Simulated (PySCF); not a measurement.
B2(mu-H)2(H)4 (B2H6), SMILES B.B (of the two monomers; the molecule is their bridged dimer), neutral, multiplicity 1.

The structure is a stationary point at B3LYP-D3(BJ)/def2-TZVP. The isomer is the one that the SMILES or the coordinates give; other isomers of the formula were not compared.

The numbers are results of PBE/def2-TZVPD (PySCF), not measurements.

Isolated molecule, no solvent.

Estimate the frontier levels, gap, dipole moment and polarisability. (An estimate is asked for; the answer gives what the named calculation found.)


```json
{
  "highest_occupied_level": "-7.84 eV",
  "lowest_empty_level": "-1.99 eV",
  "orbital_gap": "5.85 eV",
  "dipole_moment": "0.00 D",
  "quadrupole, principal values (traceless, Buckingham form, about the centre of nuclear charge)": "-2.50, -1.03, 3.52 D·Å",
  "mean_static_polarisability": "34.6 bohr³ (5.13 Å³)",
  "polarisability_principal_values": "28.9, 33.5, 41.5 bohr³"
}
```
